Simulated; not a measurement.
One start relaxed at several levels (unnamed code in def2-TZVP; correlated levels with the program's default frozen cores; the program runs unrestricted): KCl, multiplicity 3.

```xyz
2

K     -0.8151    -0.6900    -0.7288
Cl     0.8151     0.6900     0.7288
```
Charge 0, spin multiplicity 3.

CCSD(T) started from a stationary point reached with PBE0/def2-TZVP. Bonds are judged by distance (1.2 times the sum of covalent radii, 1.32 for bridging hydrogen, 1.5 where pieces are held stiffly; atoms across a flat four-ring of two O, N, S or halogen bridges, and doubly bridged s-block atoms, are not joined).

The multiplicity alone is fixed; the levels may sit in different spatial states.

| level | first stationary point | lowering from it (kcal/mol) | final structure | point group | lowest mode (cm⁻¹) | rough cost (core-s, shared machine) |
|---|---|---|---|---|---|---|
| PBE | minimum | 0.0 | separated K + Cl (closest contact K···Cl 4.1 Å) | C∞v | 23 | 60 |
| r2SCAN | shallow minimum of a very loose contact (lowest mode 12 cm⁻¹) | 0.0 | separated K + Cl (closest contact K···Cl 4.9 Å) | C∞v | 12 | 200 |
| B3LYP (VWN5) | shallow minimum of a very loose contact (lowest mode 9 cm⁻¹) | 0.0 | separated K + Cl (closest contact K···Cl 5.1 Å) | C∞v | 9 | 80 |
| PBE0 | shallow minimum of a very loose contact (lowest mode 14 cm⁻¹) | 0.0 | separated K + Cl (closest contact K···Cl 4.6 Å) | C∞v | 14 | 70 |
| CCSD(T) | shallow minimum of a very loose contact (lowest mode 10 cm⁻¹) | 0.0 | separated K + Cl (closest contact K···Cl 5.2 Å) | C∞v | 10 | 3000 (from a pre-relaxed start) |

Which piece holds the spin is not read from the run.
PBE: At this level the state lies 97.1 kcal/mol above the end found at multiplicity 1.
PBE, B3LYP (VWN5), PBE0: At the end point <S²> = 2.00.
r2SCAN: At this level the state lies 100.5 kcal/mol above the end found at multiplicity 1.
r2SCAN: At the end point <S²> = 2.01.
r2SCAN, B3LYP (VWN5), PBE0, CCSD(T): Distances between the pieces and their soft modes are only loosely converged.
B3LYP (VWN5): At this level the state lies 95.0 kcal/mol above the end found at multiplicity 1.
PBE0: At this level the state lies 96.9 kcal/mol above the end found at multiplicity 1.
CCSD(T): At this level the state lies 93.8 kcal/mol above the end found at multiplicity 1.
CCSD(T): At the end point <S²> of the reference = 2.01.
CCSD(T): Frozen core orbitals: 10, fewer than the noble-gas cores hold.
